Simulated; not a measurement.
Reactions of `[Cl][Ga]([Cl])[SeH]`.

Gas-phase electronic energies from the program, PBE0-D4/def2-TZVP geometries. CBS: MP2 limit from def2 TZ/QZ plus the TZ coupled-cluster correction, frozen cores. This one scheme is used for every species. For Ga, Se outer-core shells are correlated without core-valence functions, which leaves a few kJ/mol of doubt a bond. Scalar relativity is left out up to krypton. Each species was taken in one conformer, which may not be the lowest. Close contacts that the SMILES don't draw, and that count in the energies: Se···Al 2.74 Å in `[OH][Al]([F])[CH2][SeH]`.

```
                                                                                  reaction  HF/CBS(def2) (kJ/mol)  MP2/CBS(def2) (kJ/mol)
                          `[Cl][Ga]([Cl])[SeH]` + `C=CF` → `C=C(F)[SeH]` + `[Cl][GaH][Cl]`                    158                     150
 `[Cl][Ga]([Cl])[SeH]` + `N#[C][Ga]([F])[F]` → `N#[C][Ga]([Cl])[Cl]` + `[F][Ga]([F])[SeH]`                     -3                      -1
                    `[Cl][Ga]([Cl])[SeH]` + `C=NCNC` → `C[NH][Ga]([Cl])[Cl]` + `C=NC[SeH]`                     67                      53
`[Cl][Ga]([Cl])[SeH]` + `[CH3][Al]([OH])[F]` → `[OH][Al]([F])[CH2][SeH]` + `[Cl][GaH][Cl]`                    155                     151
                                 `[Cl][Ga]([Cl])[SeH]` + H₂S → `[SH][Ga]([Cl])[Cl]` + H₂Se                     15                      17
                  `[Cl][Ga]([Cl])[SeH]` + `NCB(O)O` → `NCB(O)[SeH]` + `[OH][Ga]([Cl])[Cl]`                    153                     138
                        `[Cl][Ga]([Cl])[SeH]` + `N=CCl` → `N=C(Cl)[SeH]` + `[Cl][GaH][Cl]`                    154                     138
```

**Question.** Give the CCSD(T)/CBS values in the same order. (An estimate is asked.)

**Answer.** The calculation gave: 149, -2, 55, 146, 16, 140, 139 kJ/mol.

Largest T1 diagnostic: 0.015, for `N#[C][Ga]([F])[F]`.

Wall times of runs on species here (3 to 13 atoms): PBE0-D4/def2-TZVP relaxation (20 runs), 0.6 to 69 s each on 2 to 4 threads, plus one NVIDIA H100 GPU for one of the runs; PBE0-D4/def2-TZVP vibrational analysis (18 runs), 2.9 s to 3.2 min each on 2 to 4 threads, plus one NVIDIA H100 GPU for one of the runs. They ran on various AMD EPYC and Arm Neoverse processors (where recorded). Some hosts and some GPUs were shared with other jobs. The program was a development build.
